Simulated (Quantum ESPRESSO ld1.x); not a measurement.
Task: Species: Md51+. Configuration: [Kr] 4d10 4f4. All-electron calculation, Dirac Kohn-Sham, PW91, spin-unpolarised, spherical densities, point nucleus; open shells are shared between the two j in proportion to 2j + 1. Program: ld1.x of Quantum ESPRESSO 7.5. Some entries of the table are withheld. Estimate them.

orbital,occ.,eigenvalue (eV),r(max) (bohr),<r> (bohr)
1s1/2,2,-148698.587,0.006739,0.01177
2s1/2,2,-30767.797,0.04171,0.04852
2p1/2,2,-29817.364,(1),0.03874
2p3/2,4,-23643.184,(2),0.05029
3s1/2,2,-9750.755,0.1183,0.1265
3p1/2,2,-9327.860,0.1089,0.1182
3p3/2,4,-7851.695,0.1287,0.1383
3d3/2,4,-7224.045,0.09818,0.1185
3d5/2,6,-6942.462,0.1032,0.1243
4s1/2,2,-4165.489,0.2564,0.2624
4p1/2,2,-3972.905,(3),0.2581
4p3/2,4,-3517.160,(4),0.2905
4d3/2,4,-3228.676,0.2687,(5)
4d5/2,6,-3143.037,0.2774,(6)
4f5/2,1.71429,(7),0.2240,(8)
4f7/2,2.28571,(9),0.2275,(10)

Result: 
(1) 2p1/2 r(max) (bohr): 0.02888
(2) 2p3/2 r(max) (bohr): 0.03909
(3) 4p1/2 r(max) (bohr): 0.2511
(4) 4p3/2 r(max) (bohr): 0.2846
(5) 4d3/2 <r> (bohr): 0.2791
(6) 4d5/2 <r> (bohr): 0.2877
(7) 4f5/2 eigenvalue (eV): -2789.140
(8) 4f5/2 <r> (bohr): 0.2609
(9) 4f7/2 eigenvalue (eV): -2762.616
(10) 4f7/2 <r> (bohr): 0.2647

Timing: the run behind this took 1.4 s on one thread (processor not recorded).
